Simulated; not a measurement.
A set of 12 reactions (redistribution), with CCSD(T)/CBS values in kJ/mol:

```json
{"reaction": "`FCO[SiH2]F` + `[OH][Zn-]1[O]C(C(F)(F)F)=CC(C(F)(F)F)=[O+]1` → `O[SiH2]OCF` + `[F][Zn-]1[O]C(C(F)(F)F)=CC(C(F)(F)F)=[O+]1`", "ΔE": "7.6"}
{"reaction": "`C[Se]C(F)(F)F` + `B1CS1` → `FC(F)(F)[SeH]` + `CB1CS1`", "ΔE": "-43.9"}
{"reaction": "`[OH][Ga]([Br])[O][SiH3]` + `CC(=N)[SeH]` → `N=C([SiH3])[SeH]` + `C[O][Ga]([OH])[Br]`", "ΔE": "191.3"}
{"reaction": "`[SiH3][GeH2][SH]` + `C[SiH2]SC#N` → `N#[C][GeH2][SH]` + `C[SiH2]S[SiH3]`", "ΔE": "-97.3"}
{"reaction": "`OP1O[SiH2]1` + `[CH3][SnH2][SiH3]` → `O1[SiH2]P1` + `[CH3][SnH2][SiH2]O`", "ΔE": "-102.1"}
{"reaction": "`[NH2][GaH][OH]` + `CC[Si]N` → `C[CH2][GaH][NH2]` + `N[Si]O`", "ΔE": "-63.9"}
{"reaction": "`C=CBB(C)F` + `BN=C` → `BBC=C` + `C=NB(C)F`", "ΔE": "21.5"}
{"reaction": "`[NH2][GaH][OH]` + `CO[SiH](Br)OC` → `C[O][GaH][OH]` + `CO[SiH](N)Br`", "ΔE": "28.8"}
{"reaction": "`[OH][Sn]([OH])([Cl])[Cl]` + `[OH][GeH2][Br]` → `[OH][Sn]([Cl])([Cl])[Br]` + `[OH][GeH2][OH]`", "ΔE": "-23.9"}
{"reaction": "`[SiH3][Sb]([Cl])[Cl]` + `BC(C)(F)[SiH3]` → `[SiH3][Sb]([SiH3])[Cl]` + `BC(C)(F)Cl`", "ΔE": "52.6"}
{"reaction": "`[SiH3][O][Mg][N]([SiH3])[SiH3]` + `C[S][Mg][OH]` → `C[S][Mg][O][SiH3]` + `[OH][Mg][N]([SiH3])[SiH3]`", "ΔE": "1.3"}
{"reaction": "`O[CH2][Al]([F])[Cl]` + `[F][Zn-]1[O]C(C(F)(F)F)=CC(C(F)(F)F)=[O+]1` → `FC(F)(F)C1=CC(C(F)(F)F)=[O+][Al-]([F])([Cl])[O]1` + `O[CH2][Zn][F]`", "ΔE": "-114.6"}
```

Isolated molecules relaxed with PBE0-D4/def2-TZVP; ΔE leaves out vibrations. CCSD(T)/CBS is the MP2 limit (def2-TZVPP, def2-QZVPP) plus CCSD(T) − MP2 in def2-TZVPP, frozen cores. This one scheme is used for every species. DFT in def2-TZVPP. B3LYP here is the variant with VWN-RPA as its local correlation; programs differ in this. Elements past krypton have def2 core potentials. For Br, Ga, Ge, Mg, Sb, Se, Sn outer-core shells are correlated without core-valence functions, which leaves a few kJ/mol of doubt a bond. Scalar relativity is left out up to krypton. One conformer a species, not always the lowest. Close contacts that the SMILES don't draw, and that count in the energies: Cl···B 2.08 Å in `BC(C)(F)Cl`.

(1) Give the mean, mean absolute and largest difference (level minus CCSD(T)/CBS, kJ/mol) for: PBE-D4, r2SCAN-D4, PBE0-D4, B3LYP-D4, B2PLYP, PBE, PBE0, B3LYP, HF/def2-TZVPP, MP2/def2-TZVPP, SCS-MP2/def2-TZVPP, HF/def2-QZVPP, MP2/def2-QZVPP, HF/CBS(def2). (Estimate.)

The largest T1 diagnostic in the set is 0.018, for `OP1O[SiH2]1` (customary mark 0.02).

CCSD(T)/CBS is a level of theory with its own doubt, and the functionals carry their triple-zeta basis error, so these figures describe this set and don't rank the functionals.

## Answers

(1) The program gave:
```
             level  mean  mean absolute  largest
            PBE-D4   0.2           11.1     27.0
         r2SCAN-D4  -1.1            5.9    -20.7
           PBE0-D4  -0.7            6.9     16.6
          B3LYP-D4   0.1            5.8    -18.1
            B2PLYP  -0.2            3.1    -10.9
               PBE   0.3           10.8     26.9
              PBE0  -0.6            6.6     16.4
             B3LYP   0.2            5.8    -14.4
     HF/def2-TZVPP  -0.8            7.9     16.5
    MP2/def2-TZVPP  -1.8            4.7    -12.3
SCS-MP2/def2-TZVPP  -1.1            3.8     -7.1
     HF/def2-QZVPP  -0.3            8.9     17.5
    MP2/def2-QZVPP  -1.5            3.6     -9.4
      HF/CBS(def2)  -0.2            9.0     17.6
```

Wall times of runs on species here (6 to 17 atoms): PBE-D4/def2-TZVPP single point (46 runs), 0.8 to 8.5 s each on 2 to 11 threads, plus one NVIDIA H100 GPU for 5 of the runs; B3LYP-D4/def2-TZVPP single point (46 runs), 1.1 to 17 s each on 2 to 11 threads, plus one NVIDIA H100 GPU for 5 of the runs; r2SCAN-D4/def2-TZVPP single point (46 runs), 1.4 to 13 s each on 2 to 11 threads, plus one NVIDIA H100 GPU for 5 of the runs; CCSD(T)/def2-QZVPP single point (4 runs), 3.1 s to 8.2 min each on 2 threads, plus one NVIDIA H100 GPU for 3 of the runs; PBE0-D4/def2-TZVP relaxation (46 runs), 8 s to 2.8 min each on 2 to 11 threads, plus one NVIDIA H100 GPU for 10 of the runs; PBE0-D4/def2-TZVP vibrational analysis (37 runs), 25 s to 9.2 min each on 2 to 11 threads, plus one NVIDIA H100 GPU for 6 of the runs. They ran on various AMD EPYC, Arm Neoverse and Intel Xeon processors (where recorded). Some hosts and some GPUs were shared, and the program was a development build.
